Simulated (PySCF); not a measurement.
A species of formula C6H8O2Si has this rotational fingerprint, computed with PBE0/def2-SVPD in PySCF (dipole) on a GFN2-xTB geometry, gas phase:

```
Rotational constants : A = 2577, B = 1013, C = 733.2 MHz
Dipole components    : |μa| = 1.57 D, |μb| = 1.21 D, |μc| = 0.00 D
Inertial defect      : -5.76 u·Å²
κ                    : -0.70
```

Problem. Which candidate fits, each taken in the one conformer that was computed?
A. `[CH:1]#[C:2][CH2:3][C:4](=[O:5])[O:6][SiH2:7][CH:8]=[CH2:9]` with C2–C3–C4–O5 -99°, C3–C4–O6–Si7 -177°, C4–O6–Si7–C8 -66°, O6–Si7–C8–C9 -157°
B. `[OH:1][c:2]1[cH:3][cH:4][cH:5][cH:6][c:7]1[O:8][SiH3:9]` with H–O1–C2–C3 180°, C6–C7–O8–Si9 0°

Solution. B. It is Oc1ccccc1O[SiH3], an asymmetric top, point group Cs. The candidates at the same level (rigid rotor, commonest isotopes):

```json
{"SMILES": "C#CCC(=O)O[SiH2]C=C", "A (MHz)": "3954", "B (MHz)": "638.4", "C (MHz)": "591.7", "μa (D)": "0.78", "μb (D)": "0.78", "μc (D)": "1.46", "Δ (u·Å²)": "-65.32", "point group": "C1", "rotor": "near-prolate asymmetric top"}
{"SMILES": "Oc1ccccc1O[SiH3]", "A (MHz)": "2577", "B (MHz)": "1013", "C (MHz)": "733.2", "μa (D)": "1.57", "μb (D)": "1.21", "μc (D)": "0.00", "Δ (u·Å²)": "-5.76", "point group": "Cs", "rotor": "asymmetric top"}
```

`C#CCC(=O)O[SiH2]C=C` has A 53 % too high. In the right answer the mirror of this Cs structure is the ab plane, so μc vanishes by symmetry. No structure here is proved a minimum.

Run times: of two timed runs behind this (TDDFT PBE0/def2-SVPD; inputs of 17 atoms), the shorter took 45 s of wall time and the longer 2 min, on one thread of Intel Xeon Platinum 8488C (where recorded). Some hosts were shared with other jobs, which can slow a run.
